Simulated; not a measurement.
Reactions of C₂H₉BOSi (`CBC[SiH2]O`).

Gas-phase electronic energies from the program, PBE0-D4/def2-TZVP geometries. CBS: MP2 limit from def2 TZ/QZ plus the TZ coupled-cluster correction, frozen cores. This one scheme is used for every species. Elements past krypton have def2 core potentials. For Te outer-core shells are correlated without core-valence functions, which leaves a few kJ/mol of doubt a bond. Each species was taken in one conformer, which may not be the lowest. Close contacts that the SMILES don't draw, and that count in the energies: Cl···Al 2.53 Å in `[AlH2][SiH2][SiH2]Cl`.

**Question.** Order these by ΔE at CCSD(T)/CBS, lowest first. (An estimate is asked.)
A. `CBC[SiH2]O` + H₂Te → `O[SiH2]C[TeH]` + `BC`
B. `CBC[SiH2]O` + CH₃SH → `CSC[SiH2]O` + `BC`
C. `CBC[SiH2]O` + `CO[SiH](O)F` → `CBO[SiH](O)F` + `CC[SiH2]O`
D. `CBC[SiH2]O` + `CC(F)F` → `O[SiH2]C(F)F` + `CBCC`
E. `CBC[SiH2]O` + `C=C(F)CF` → `C=C(F)[SiH2]O` + `CBCCF`
F. `CBC[SiH2]O` + `[AlH2][SiH2][SiH2]Cl` → `CB[SiH2][SiH2][AlH2]` + `O[SiH2]CCl`

**Answer.** C (-163.4 kJ/mol), E (+29.9 kJ/mol), A (+46.2 kJ/mol), B (+67.7 kJ/mol), D (+84.7 kJ/mol), F (+215.6 kJ/mol).

Largest T1 diagnostic: 0.014, for `CB[SiH2][SiH2][AlH2]`.

Wall times of runs on species here (3 to 15 atoms): PBE0-D4/def2-TZVP relaxation (18 runs), 1.4 s to 2.4 min each; PBE0-D4/def2-TZVP vibrational analysis (13 runs), 1.5 s to 5.3 min each. They ran on 2 to 4 threads of various AMD EPYC, Arm Neoverse and Intel Xeon processors (where recorded). Some hosts were shared, and the program was a development build.
